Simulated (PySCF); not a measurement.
C$_{2}$H$_{6}$SZn (SMILES C[CH2][Zn][SH]), singlet, geometry from GFN2-xTB (such geometries of metal compounds can be far from the true shape); HF/def2-SV(P) run with PySCF.

A correct input:

The PySCF input:
```python
from pyscf import gto, scf

mol = gto.Mole()
mol.atom = '''
Zn
C  1 2.045193
C  2 1.522767 1 106.153079
H  2 1.087148 3 110.163048 1 121.060887
H  2 1.087522 4 107.804859 3 -120.182248
H  3 1.090087 2 111.505018 4 -179.425224
H  3 1.089832 6 108.414267 2 123.088101
H  3 1.091593 7 107.687020 6 -116.218113
S  1 2.301714 2 144.742361 4 -124.086188
H  9 1.319882 1 99.301264 2 179.874403
'''
mol.basis = 'def2-sv(p)'
mol.verbose = 4
mol.build()

mf = scf.RHF(mol)
mf.kernel()
```

It converges to -2254.12930 Eh.

Edit:
```diff
 H  3 1.089832 6 108.414267 2 123.088101
-H  3 1.091593 7 107.687020 6 -116.218113
+H  10 1.091593 7 107.687020 6 -116.218113
 S  1 2.301714 2 144.742361 4 -124.086188
```

Question: What does the program do after this edit?

Answer: Row 8 of the Z-matrix refers to an atom that comes later. The run stops with an error: `IndexError: list index out of range`.

Edit:
```diff
 mol.basis = 'def2-sv(p)'
+mol.spin = 1
 mol.build()
```

Question: What happens when this is run?

Answer: spin was given the multiplicity 2S+1, but PySCF reads 2S. The program stops before any SCF cycle: `RuntimeError: Electron number 64 and spin 1 are not consistent`.
